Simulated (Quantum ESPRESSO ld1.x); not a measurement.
All-electron atom: Cm4+ in [Rn] 5f6. Calculated with ld1.x of Quantum ESPRESSO 7.5: scalar-relativistic Kohn-Sham, LDA (Slater exchange, Perdew-Zunger correlation), spin-polarised, spherical densities, point nucleus; open shells are filled with parallel spins first.

Radial electron density D(r) = 4 pi r^2 rho(r):

```
   r/bohr * D(r) (the largest magnitude, 188, reaches the edge; | marks zero)
0.0008117 |     *
 0.001083 |        *
 0.001456 |            *
 0.001941 |                 *
 0.002589 |                      *
 0.003481 |                             *
 0.004643 |                                   *
 0.006243 |                                       *
 0.008326 |                                        *
  0.01119 |                                      *
  0.01493 |                                   *
  0.02007 |                                     *
  0.02677 |                                             *
  0.03571 |                                                      *
  0.04801 |                                                    *
  0.06403 |                                            *
  0.08609 |                                               *
   0.1148 |                                                     *
   0.1544 |                                         *
   0.2059 |                                 *
   0.2768 |                                       *
   0.3692 |                           *
   0.4925 |              *
   0.6621 |            *
   0.8831 |        *
    1.187 |    *
    1.584 |  *
    2.129 |*
     2.84 *
    3.818 *
    5.092 *
```

D(r) has 4 maxima, at r = 0.00781, 0.0396, 0.112, 0.272 bohr, and minima at 0.0162, 0.0705, 0.196 bohr, inside which lie 1.83, 10.82, 30.23 electrons.

Run time: the calculation behind this needed 2.5 s of wall time on one thread (processor not recorded).
